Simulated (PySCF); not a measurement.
In(H)(vinyl)(OMe) (C3H7InO), SMILES C=[CH][InH][O]C.

Coordinates come from a B3LYP-D3(BJ)/def2-SVP optimisation. The structure was generated by enumeration; whether it is a known compound was not checked. The def2 effective core potentials stand for the cores of In; spin–orbit coupling is left out. One conformer was computed; it need not be the lowest.

Vertical ionisation energy (IE) and electron affinity (EA) in eV. Rows of orbital energies are one-electron estimates. Where ΔSCF, EOM or ADC give a negative EA the extra electron is unbound and the value depends on the basis.

```
level                                                    IE          EA
-----------------------------------------------  ----------  ----------
−ε(HOMO), −ε(LUMO), CAM-B3LYP/def2-TZVP (PySCF)  (withheld)  (withheld)
−ε(HOMO), −ε(LUMO), PBE/def2-TZVP (PySCF)              5.72        2.35
```

Fill in the missing entries. (The exact figures need the calculation; the answer reports its results.)


- −ε(HOMO), −ε(LUMO), CAM-B3LYP/def2-TZVP (PySCF), IE: 8.53
- −ε(HOMO), −ε(LUMO), CAM-B3LYP/def2-TZVP (PySCF), EA: 0.73
